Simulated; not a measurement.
Computed with an electronic-structure code on PBE0-D4/def2-TZVP structures; ΔE is electronic, products minus reactants. CCSD(T)/CBS adds triple-zeta CCSD(T) − MP2 to the extrapolated MP2 energy (def2 sets, frozen cores). This one scheme is used for every species. DFT in def2-TZVPP. One conformer a species, not always the lowest.

Reaction (ligand exchange at a B–N bond): `BN=CO` + `N=C([SiH3])S` → `BSC(=N)[SiH3]` + `N=CO`

| level | ΔE (kJ/mol) |
| --- | --- |
| r2SCAN-D4 | 15.9 |
| MP2/def2-TZVPP | 5.4 |
| CCSD(T)/def2-TZVPP | 5.0 |
| CCSD/CBS(def2) | 6.8 |

What does CCSD(T)/CBS give? (Best estimate.)

The program gave: +5.1 kJ/mol. The listed levels differ from it by 10.8, 0.3, -0.1, 1.7 kJ/mol.

Largest T1 diagnostic among the species: 0.015.

From PBE to PBE0 (25 % exact exchange), in def2-TZVPP and without D4, ΔE moves by −5.3 kJ/mol. The D4 term adds −4.8 kJ/mol with B3LYP and −2.6 kJ/mol with PBE0; it sums over pairs of atoms, weighted by their polarisabilities, and B3LYP, whose exchange is more repulsive, gets the larger term.

B3LYP here is the variant with VWN-RPA as its local correlation; programs differ in this.

CCSD(T)/CBS has its own doubt, a few kJ/mol and more with outer-core shells, so smaller differences from it don't rank the levels.

Wall-clock times of runs on species here (6 to 11 atoms): PBE0-D4/def2-TZVPP single point (4 runs), 0.85 to 3.5 s each on 2 to 4 threads; PBE0-D4/def2-TZVP vibrational analysis (3 runs), 23 s to 2.1 min each on 2 threads. They ran on various AMD EPYC, Arm Neoverse and Intel Xeon processors. The hosts were shared, so the times are rough. The program was a development build.
